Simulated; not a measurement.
Consider the redistribution: `C[SiH2]CF` + `OB1CN1` → `C[SiH](O)CF` + `B1CN1`.

Computed with an electronic-structure code on PBE0-D4/def2-TZVP structures; ΔE is electronic, products minus reactants. CBS: MP2 limit from def2 TZ/QZ plus the TZ coupled-cluster correction, frozen cores. This one scheme is used for every species. DFT in def2-TZVPP. B3LYP here is the variant with VWN-RPA as its local correlation; programs differ in this. One conformer a species, not always the lowest.

Is it downhill or uphill in electronic energy at CCSD(T)/CBS, and by how much? (An estimate is asked.)

The program gave: Nearly level: ΔE = -2.3 kJ/mol.

What do these levels give: LDA (SPW92), r2SCAN-D4, B3LYP-D4, r2SCAN0-D4, PBE, BLYP? (Best estimate.)

The program gave: LDA (SPW92) 13.3, r2SCAN-D4 4.5, B3LYP-D4 4.2, r2SCAN0-D4 4.1, PBE 12.1, BLYP 8.4 kJ/mol.

Largest T1 diagnostic among the species: 0.013.

At CCSD(T), def2-SVP lies +32.2 kJ/mol from the extrapolated value and def2-TZVPP +4.1 kJ/mol. From BLYP to BHLYP (50 % exact exchange), in def2-TZVPP and without D4, ΔE moves by −4.9 kJ/mol. Leaving LDA and LC-ωPBE aside and taking each functional with its dispersion term where it has one, the values, not all of them listed here, spread over 9.8 kJ/mol, from ωB97M-V to PBE-D4.

Wall times of runs on species here (7 to 12 atoms): PBE-D4/def2-TZVPP single point (4 runs), 1 to 3.5 s each; PBE0-D4/def2-TZVP vibrational analysis (4 runs), 29 s to 3.1 min each. They ran on 2 to 4 threads of various Arm Neoverse and Intel Xeon processors. The hosts were shared, so the times are rough. The program was a development build.
